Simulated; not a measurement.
`C=C=C(O)[SiH3]` + `OBS` → `C=C=C(O)[SiH2]S` + `BO`  (redistribution)

Program: an electronic-structure code. Geometries: PBE0-D4/def2-TZVP. ΔE: electronic, gas phase. CCSD(T)/CBS is the MP2 limit (def2-TZVPP, def2-QZVPP) plus CCSD(T) − MP2 in def2-TZVPP, frozen cores. This one scheme is used for every species. Functionals use def2-TZVPP. One conformer a species, not always the lowest.

```
             level  ΔE (kJ/mol)
           ωB97M-V         13.8
            B2PLYP         16.1
            r2SCAN         19.5
    MP2/def2-TZVPP         12.2
   CCSD/def2-TZVPP         15.3
CCSD(T)/def2-TZVPP         15.5
    MP2/def2-QZVPP         10.5
SCS-MP2/def2-QZVPP         11.0
```

(1) What does CCSD(T)/CBS give? (Best estimate.)

Largest T1 diagnostic among the species: 0.014.

Results:

(1) The calculation gave: +12.8 kJ/mol. The listed levels differ from it by 1.0, 3.3, 6.7, -0.6, 2.5, 2.7, -2.3, -1.8 kJ/mol.

The D4 term adds −4.3 kJ/mol with B3LYP and −2.7 kJ/mol with PBE0; it sums over pairs of atoms, weighted by their polarisabilities, and B3LYP, whose exchange is more repulsive, gets the larger term.

B3LYP here is the variant with VWN-RPA as its local correlation; programs differ in this.

CCSD(T)/CBS has its own doubt, a few kJ/mol and more with outer-core shells, so smaller differences from it don't rank the levels.

Wall times of runs on species here (5 to 12 atoms): PBE0-D4/def2-TZVPP single point (4 runs), 0.65 to 5.5 s each on 2 to 4 threads; CCSD(T)/def2-QZVPP single point, 37 s on 2 threads. They ran on AMD EPYC 9R45 or Intel Xeon Platinum 8259CL (where recorded). Some hosts were shared with other jobs. The program was a development build.
